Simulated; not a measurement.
The geometry has C4v symmetry (within 0.05 Å) and had no frequency check at the DFT level, so a distortion to lower symmetry isn't ruled out.

B3LYP has the VWN-RPA correlation part, as in Gaussian. 

chlorogallium phthalocyanine (charge 0, multiplicity 1)

Calculation: B3LYP-D3(BJ)/def2-SVP // PBE-D3(BJ)/def2-SVP.

* **HOMO**: -5.35 eV
* **dipole moment**: 3.13 D
* **LUMO**: -3.24 eV
* **HOMO–LUMO gap**: 2.11 eV
* **vertical ionisation energy (Delta-SCF)**: 6.41 eV
* **vertical electron affinity (Delta-SCF)**: 2.16 eV
* **charge on the central atom (Mulliken)**: 0.79 e
* **total energy**: -4051.0002 Ha

Bonded distances (Å): Ga1–N2 2.035, Ga1–N16 2.035, Ga1–N30 2.035, Ga1–N44 2.035, Ga1–Cl58 2.206, N2–C4 1.384, N2–C5 1.384, N3–C4 1.328, N3–C19 1.328, C4–C6 1.461, C5–C7 1.461, C5–N45 1.328, C6–C7 1.417, C6–C8 1.402, C7–C9 1.402, C8–C10 1.403, C8–H12 1.100, C9–C11 1.403, C9–H13 1.100, C10–C11 1.416, C10–H14 1.101, C11–H15 1.101, N16–C18 1.384, N16–C19 1.384, N17–C18 1.328, N17–C33 1.328, C18–C20 1.461, C19–C21 1.461, C20–C21 1.417, C20–C22 1.402, C21–C23 1.402, C22–C24 1.403, C22–H26 1.100, C23–C25 1.403, C23–H27 1.100, C24–C25 1.416, C24–H28 1.101, C25–H29 1.101, N30–C32 1.384, N30–C33 1.384, N31–C32 1.328, N31–C47 1.328, C32–C34 1.461, C33–C35 1.461, C34–C35 1.417, C34–C36 1.402, C35–C37 1.402, C36–C38 1.403, C36–H40 1.100, C37–C39 1.403, C37–H41 1.100, C38–C39 1.416, C38–H42 1.101, C39–H43 1.101, N44–C46 1.384, N44–C47 1.384, N45–C46 1.328, C46–C48 1.461, C47–C49 1.461, C48–C49 1.417, C48–C50 1.402, C49–C51 1.402, C50–C52 1.403, C50–H54 1.100, C51–C53 1.403, C51–H55 1.100, C52–C53 1.416, C52–H56 1.101, C53–H57 1.101. Angles (°): N2–Ga1–N16 86.6, N2–Ga1–N30 151.6, N2–Ga1–N44 86.6, N2–Ga1–Cl58 104.2, N16–Ga1–N30 86.6, N16–Ga1–N44 151.6, N16–Ga1–Cl58 104.2, N30–Ga1–N44 86.6, N30–Ga1–Cl58 104.2, N44–Ga1–Cl58 104.2, Ga1–N2–C4 124.9, Ga1–N2–C5 124.9, C4–N2–C5 108.7, C4–N3–C19 123.5, N2–C4–N3 127.6, N2–C4–C6 109.1, N3–C4–C6 123.3, N2–C5–C7 109.1, N2–C5–N45 127.6, C7–C5–N45 123.3, C4–C6–C7 106.6, C4–C6–C8 132.2, C7–C6–C8 121.2, C5–C7–C6 106.6, C5–C7–C9 132.2, C6–C7–C9 121.2, C6–C8–C10 117.5, C6–C8–H12 120.4, C10–C8–H12 122.0, C7–C9–C11 117.5, C7–C9–H13 120.4, C11–C9–H13 122.0, C8–C10–C11 121.2, C8–C10–H14 119.6, C11–C10–H14 119.2, C9–C11–C10 121.2, C9–C11–H15 119.6, C10–C11–H15 119.2, Ga1–N16–C18 124.9, Ga1–N16–C19 124.9, C18–N16–C19 108.7, C18–N17–C33 123.5, N16–C18–N17 127.6, N16–C18–C20 109.1, N17–C18–C20 123.3, N3–C19–N16 127.6, N3–C19–C21 123.3, N16–C19–C21 109.1, C18–C20–C21 106.6, C18–C20–C22 132.2, C21–C20–C22 121.2, C19–C21–C20 106.6, C19–C21–C23 132.2, C20–C21–C23 121.2, C20–C22–C24 117.5, C20–C22–H26 120.4, C24–C22–H26 122.0, C21–C23–C25 117.5, C21–C23–H27 120.4, C25–C23–H27 122.0, C22–C24–C25 121.2, C22–C24–H28 119.6, C25–C24–H28 119.2, C23–C25–C24 121.2, C23–C25–H29 119.6, C24–C25–H29 119.2, Ga1–N30–C32 124.9, Ga1–N30–C33 124.9, C32–N30–C33 108.7, C32–N31–C47 123.5, N30–C32–N31 127.6, N30–C32–C34 109.1, N31–C32–C34 123.3, N17–C33–N30 127.6, N17–C33–C35 123.3, N30–C33–C35 109.1, C32–C34–C35 106.6, C32–C34–C36 132.2, C35–C34–C36 121.2, C33–C35–C34 106.6, C33–C35–C37 132.2, C34–C35–C37 121.2, C34–C36–C38 117.5, C34–C36–H40 120.4, C38–C36–H40 122.0, C35–C37–C39 117.5, C35–C37–H41 120.4, C39–C37–H41 122.0, C36–C38–C39 121.2, C36–C38–H42 119.6, C39–C38–H42 119.2, C37–C39–C38 121.2, C37–C39–H43 119.6, C38–C39–H43 119.2, Ga1–N44–C46 124.9, Ga1–N44–C47 124.9, C46–N44–C47 108.7, C5–N45–C46 123.5, N44–C46–N45 127.6, N44–C46–C48 109.1, N45–C46–C48 123.3, N31–C47–N44 127.6, N31–C47–C49 123.3, N44–C47–C49 109.1, C46–C48–C49 106.6, C46–C48–C50 132.2, C49–C48–C50 121.2, C47–C49–C48 106.6, C47–C49–C51 132.2, C48–C49–C51 121.2, C48–C50–C52 117.5, C48–C50–H54 120.4, C52–C50–H54 122.0, C49–C51–C53 117.5, C49–C51–H55 120.4, C53–C51–H55 122.0, C50–C52–C53 121.2, C50–C52–H56 119.6, C53–C52–H56 119.2, C51–C53–C52 121.2, C51–C53–H57 119.6, C52–C53–H57 119.2.
Charge 0, spin multiplicity 1.
